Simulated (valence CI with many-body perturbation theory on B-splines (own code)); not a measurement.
## Cm⁸⁸⁺: electric-dipole lines

Method: valence CI with perturbative core correlation (CI+MBPT): six valence electrons over a frozen Dirac-Fock core [He], a basis of 9 s, 9 p, 8 d, 6 f, 3 g, 1 h functions for each j, with the one-electron correlation potential Σ1, the two-electron term Σ2, the three-electron term Σ3, Breit, model QED; selected CI, second order for the rest, scaled by the run's own slope (own B-spline code, finite nucleus).

The last digits are not significant, and no measured levels were compared; by estimate large intervals hold to a few tenths of a per cent, small ones and those within an open d or f shell to about a per cent. Among the levels kept, up to 1800 cm⁻¹ of a level comes from second order outside the variational space, and about a tenth of that is noise between levels of different J, which matters for small intervals.

Lines 101 to 150 of 229 in falling wavelength, among levels below 163890 × 10³ cm⁻¹, chosen from the strongest by gf and those to the six lowest levels. Wavelengths and rates use the calculated energies. Electric multipoles are in the length gauge with retardation, E1 and E2 with the static RPA response of the core. Weak lines are less certain than strong ones. Lines between different terms over intervals too small for the method are left out, as are lines whose strength nearly cancels. The highest levels of a list are the least certain.

Levels are named by their leading jj configuration (3d3/2^4 stands for four electrons in 3d with j = 3/2), which in mixed levels can hold well under half, so a name can repeat and another be missing. Letters in brackets count levels of one name in rising energy.

| λ vac (Å) | Upper | Lower | A (s⁻¹) | S (a.u.) |
| --- | --- | --- | --- | --- |
| 6.505 | (2s^2 2p1/2^2 2p3/2 3d5/2) J=2 | (2s^2 2p1/2^2 2p3/2 3p1/2) J=2 | 1.30e+10 | 8.83e-06 |
| 6.440 | (2s^2 2p1/2^2 2p3/2 3d5/2) J=3 | (2s^2 2p1/2^2 2p3/2 3p1/2) J=2 | 4.92e+10 | 4.55e-05 |
| 4.094 | (2s^2 2p1/2 2p3/2^2 3p1/2) J=2 [b] | (2s^2 2p1/2^2 2p3/2 3d5/2) J=3 | 2.59e+10 | 4.38e-06 |
| 3.815 | (2s^2 2p1/2 2p3/2^2 3s) J=3 | (2s^2 2p1/2^2 2p3/2 3p3/2) J=2 | 3.66e+10 | 7.02e-06 |
| 2.947 | (2s^2 2p3/2^4) J=0 | (2s 2p1/2^2 2p3/2^3) J=1 | 1.30e+12 | 1.65e-05 |
| 2.630 | (2s^2 2p1/2 2p3/2^2 3s) J=2 [b] | (2s^2 2p1/2^2 2p3/2 3p1/2) J=2 | 8.41e+10 | 3.78e-06 |
| 2.452 | (2s^2 2p1/2 2p3/2^2 3p1/2) J=2 [a] | (2s^2 2p1/2^2 2p3/2 3s) J=2 | 1.05e+11 | 3.81e-06 |
| 2.417 | (2s^2 2p1/2 2p3/2^2 3p1/2) J=2 [b] | (2s^2 2p1/2^2 2p3/2 3s) J=1 | 6.95e+11 | 2.42e-05 |
| 2.411 | (2s^2 2p1/2 2p3/2^2 3p1/2) J=2 [b] | (2s^2 2p1/2^2 2p3/2 3s) J=2 | 3.84e+11 | 1.33e-05 |
| 2.375 | (2s^2 2p1/2 2p3/2^2 3p1/2) J=0 | (2s^2 2p1/2^2 2p3/2 3s) J=1 | 1.41e+12 | 9.32e-06 |
| 2.291 | (2s 2p1/2^2 2p3/2^2 3s) J=3 | (2s^2 2p1/2^2 2p3/2 3s) J=2 | 4.73e+13 | 1.97e-03 |
| 2.288 | (2s 2p1/2^2 2p3/2^2 3p1/2) J=3 | (2s^2 2p1/2^2 2p3/2 3p1/2) J=2 | 4.65e+13 | 1.93e-03 |
| 2.287 | (2s 2p1/2^2 2p3/2^2 3p1/2) J=2 [a] | (2s^2 2p1/2^2 2p3/2 3p1/2) J=1 | 4.17e+13 | 1.23e-03 |
| 2.287 | (2s 2p1/2^2 2p3/2^2 3p1/2) J=2 [a] | (2s^2 2p1/2^2 2p3/2 3p1/2) J=2 | 5.48e+12 | 1.62e-04 |
| 2.278 | (2s 2p1/2^2 2p3/2^2 3s) J=2 [a] | (2s^2 2p1/2^2 2p3/2 3s) J=1 | 2.72e+13 | 7.94e-04 |
| 2.272 | (2s 2p1/2^2 2p3/2^2 3s) J=2 [a] | (2s^2 2p1/2^2 2p3/2 3s) J=2 | 2.87e+13 | 8.29e-04 |
| 2.252 | (2s 2p1/2^2 2p3/2^3) J=2 | (2s^2 2p1/2^2 2p3/2^2) J=2 | 1.47e+14 | 4.14e-03 |
| 2.242 | (2s 2p1/2 2p3/2^4) J=0 | (2s^2 2p1/2 2p3/2^3) J=1 | 2.95e+14 | 1.64e-03 |
| 2.239 | (2s 2p1/2^2 2p3/2^3) J=1 | (2s^2 2p1/2^2 2p3/2^2) J=0 | 9.62e+13 | 1.60e-03 |
| 2.231 | (2s 2p1/2 2p3/2^4) J=1 | (2s^2 2p1/2 2p3/2^3) J=2 | 2.56e+14 | 4.20e-03 |
| 2.231 | (2p1/2^2 2p3/2^4) J=0 | (2s 2p1/2^2 2p3/2^3) J=1 | 5.92e+14 | 3.25e-03 |
| 2.230 | (2s 2p1/2^2 2p3/2^2 3s) J=1 [a] | (2s^2 2p1/2^2 2p3/2 3s) J=1 | 2.35e+13 | 3.86e-04 |
| 2.225 | (2s 2p1/2^2 2p3/2^2 3s) J=1 [b] | (2s^2 2p1/2^2 2p3/2 3s) J=1 | 2.58e+14 | 4.21e-03 |
| 2.225 | (2s 2p1/2^2 2p3/2^2 3s) J=1 [a] | (2s^2 2p1/2^2 2p3/2 3s) J=2 | 1.35e+14 | 2.20e-03 |
| 2.225 | (2s 2p1/2 2p3/2^4) J=1 | (2s^2 2p1/2 2p3/2^3) J=1 | 4.91e+13 | 8.01e-04 |
| 2.224 | (2s 2p1/2^2 2p3/2^2 3p1/2) J=1 [a] | (2s^2 2p1/2^2 2p3/2 3p1/2) J=1 | 1.90e+13 | 3.10e-04 |
| 2.224 | (2s 2p1/2^2 2p3/2^2 3p1/2) J=1 [a] | (2s^2 2p1/2^2 2p3/2 3p1/2) J=2 | 1.39e+14 | 2.26e-03 |
| 2.223 | (2s 2p1/2^2 2p3/2^2 3p1/2) J=1 [b] | (2s^2 2p1/2^2 2p3/2 3p1/2) J=1 | 2.59e+14 | 4.22e-03 |
| 2.223 | (2s 2p1/2^2 2p3/2^2 3p1/2) J=1 [b] | (2s^2 2p1/2^2 2p3/2 3p1/2) J=2 | 4.47e+13 | 7.28e-04 |
| 2.223 | (2s 2p1/2^2 2p3/2^2 3p1/2) J=2 [b] | (2s^2 2p1/2^2 2p3/2 3p1/2) J=1 | 3.01e+13 | 8.17e-04 |
| 2.223 | (2s 2p1/2^2 2p3/2^2 3p1/2) J=0 | (2s^2 2p1/2^2 2p3/2 3p1/2) J=1 | 1.56e+14 | 8.45e-04 |
| 2.223 | (2s 2p1/2^2 2p3/2^2 3p1/2) J=2 [b] | (2s^2 2p1/2^2 2p3/2 3p1/2) J=2 | 2.72e+14 | 7.38e-03 |
| 2.220 | (2s 2p1/2^2 2p3/2^2 3s) J=2 [b] | (2s^2 2p1/2^2 2p3/2 3s) J=1 | 4.15e+13 | 1.12e-03 |
| 2.220 | (2s 2p1/2^2 2p3/2^2 3s) J=1 [b] | (2s^2 2p1/2^2 2p3/2 3s) J=2 | 4.81e+13 | 7.80e-04 |
| 2.215 | (2s 2p1/2^2 2p3/2^2 3s) J=2 [b] | (2s^2 2p1/2^2 2p3/2 3s) J=2 | 2.48e+14 | 6.64e-03 |
| 2.207 | (2s 2p1/2^2 2p3/2^2 3s) J=0 | (2s^2 2p1/2^2 2p3/2 3s) J=1 | 1.49e+14 | 7.92e-04 |
| 2.202 | (2s 2p1/2^2 2p3/2^3) J=1 | (2s^2 2p1/2^2 2p3/2^2) J=2 | 2.60e+14 | 4.12e-03 |
| 1.385 | (2s^2 2p1/2^2 2p3/2 3p1/2) J=2 | (2s 2p1/2^2 2p3/2^3) J=1 | 2.55e+10 | 1.67e-07 |
| 1.385 | (2s^2 2p1/2^2 2p3/2 3p1/2) J=1 | (2s 2p1/2^2 2p3/2^3) J=1 | 1.19e+10 | 4.68e-08 |
| 1.366 | (2s^2 2p1/2^2 2p3/2 3p1/2) J=2 | (2s 2p1/2^2 2p3/2^3) J=2 | 1.66e+09 | 1.05e-08 |
| 1.366 | (2s^2 2p1/2^2 2p3/2 3p1/2) J=1 | (2s 2p1/2^2 2p3/2^3) J=2 | 4.17e+10 | 1.57e-07 |
| 1.305 | (2s^2 2p1/2^2 2p3/2 3s) J=2 | (2s^2 2p1/2 2p3/2^3) J=2 | 4.54e+09 | 2.49e-08 |
| 1.304 | (2s^2 2p1/2^2 2p3/2 3s) J=1 | (2s^2 2p1/2 2p3/2^3) J=2 | 1.59e+09 | 5.21e-09 |
| 1.303 | (2s^2 2p1/2^2 2p3/2 3s) J=2 | (2s^2 2p1/2 2p3/2^3) J=1 | 6.89e+08 | 3.76e-09 |
| 1.301 | (2s^2 2p1/2^2 2p3/2 3s) J=1 | (2s^2 2p1/2 2p3/2^3) J=1 | 7.74e+09 | 2.52e-08 |
| 1.196 | (2s 2p1/2 2p3/2^4) J=1 | (2s^2 2p1/2^2 2p3/2^2) J=0 | 1.88e+09 | 4.77e-09 |
| 1.196 | (2s^2 2p1/2^2 2p3/2 3p3/2) J=1 | (2s 2p1/2^2 2p3/2^3) J=1 | 4.82e+09 | 1.22e-08 |
| 1.192 | (2s^2 2p1/2^2 2p3/2 3p3/2) J=2 | (2s 2p1/2^2 2p3/2^3) J=1 | 1.59e+09 | 6.63e-09 |
| 1.187 | (2s^2 2p1/2^2 2p3/2 3p3/2) J=0 | (2s 2p1/2^2 2p3/2^3) J=1 | 3.44e+11 | 2.84e-07 |
| 1.186 | (2s 2p1/2 2p3/2^4) J=1 | (2s^2 2p1/2^2 2p3/2^2) J=2 | 2.89e+11 | 7.13e-07 |

Time and hardware: the run behind this took 5.5 min of wall time on one thread of Intel Xeon at 2.3 GHz. The host was shared with other jobs, which can slow a run.
